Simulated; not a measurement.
U XII, 81 electrons, occupied as [Hg] 6p1 (the NIST ground configuration).

All-electron calculation, scalar-relativistic Kohn-Sham, PBE, spin-polarised, spherical densities, finite nucleus; open shells are filled with parallel spins first (spin-orbit coupling, left out, can overturn this in heavy ions); Fermi nuclear charge, rms radius 5.8571 fm. Program: a radial shooting solver on a logarithmic mesh with Libxc functionals.

Energy parts (eV):
part                       energy
total                  -760084.52
kinetic                 892764.32
electron-nucleus      -1909577.76
Hartree                 269401.74
exchange-correlation    -12672.81

Orbitals (lengths in bohr, moments of r in powers of bohr):
\begin{tabular}{lrrrr}
orbital & occ. & eigenvalue (eV) & <r^4> & <1/r> \\ \hline
1s up & 1 & -116085.9 & 1.961e-07 & 122.5 \\
1s down & 1 & -116085.8 & 1.961e-07 & 122.5 \\
2s up & 1 & -21843.06 & 0.00002685 & 28.89 \\
2s down & 1 & -21843.03 & 0.00002685 & 28.89 \\
2p up & 3 & -18189.53 & 0.00002441 & 24.15 \\
2p down & 3 & -18189.48 & 0.00002441 & 24.15 \\
3s up & 1 & -5639.662 & 0.0009467 & 10.66 \\
3s down & 1 & -5639.621 & 0.0009467 & 10.66 \\
3p up & 3 & -4624.677 & 0.001128 & 9.320 \\
3p down & 3 & -4624.631 & 0.001128 & 9.320 \\
3d up & 5 & -3740.614 & 0.0008709 & 8.647 \\
3d down & 5 & -3740.571 & 0.0008709 & 8.647 \\
4s up & 1 & -1559.467 & 0.01911 & 4.652 \\
4s down & 1 & -1559.401 & 0.01911 & 4.652 \\
4p up & 3 & -1227.476 & 0.02650 & 4.095 \\
4p down & 3 & -1227.406 & 0.02650 & 4.095 \\
4d up & 5 & -892.3033 & 0.03328 & 3.700 \\
4d down & 5 & -892.2263 & 0.03328 & 3.701 \\
4f up & 7 & -537.2660 & 0.03820 & 3.358 \\
4f down & 7 & -537.1858 & 0.03818 & 3.359 \\
5s up & 1 & -471.0605 & 0.3369 & 2.108 \\
5s down & 1 & -470.8778 & 0.3366 & 2.108 \\
5p up & 3 & -367.2577 & 0.5395 & 1.829 \\
5p down & 3 & -367.0553 & 0.5376 & 1.829 \\
5d up & 5 & -256.5441 & 0.9982 & 1.543 \\
5d down & 5 & -256.2114 & 0.9887 & 1.546 \\
6s up & 1 & -190.3376 & 5.020 & 1.014 \\
6s down & 1 & -189.0506 & 5.001 & 1.017 \\
6p up & 1 & -157.5107 & 8.294 & 0.8835 \\
6p down & 0 & -156.1095 & 8.311 & 0.8836 \\
\end{tabular}

The highest occupied level is 6p up at -157.51 eV. For comparison, the ionisation energy in NIST's Atomic Spectra Database is 173 eV (theoretical). In exact Kohn-Sham theory the highest level is minus the ionisation energy; the functional's error, spin-orbit coupling or QED terms that a run lacks, the filling of open shells and the uncertainty of a tabulated value can all part the two. The electron density at the nucleus is 6.767e+06 e/bohr^3 (large components only). Summed over all electrons, <r^2> = 24.29 bohr^2, which gives a Langevin (diamagnetic) susceptibility term of -19.2 x 10^-6 cm^3/mol. The spin density at the nucleus is -16.47 e/bohr^3 (1s -2.41, 2s 0.81, 3s 0.87, 4s 0.44, 5s 0.22, 6s -16.40). The density falls to 0.001 e/bohr^3 at r = 2.61 bohr.

The calculation behind this took 0.33 s of wall time on one thread (processor not recorded).
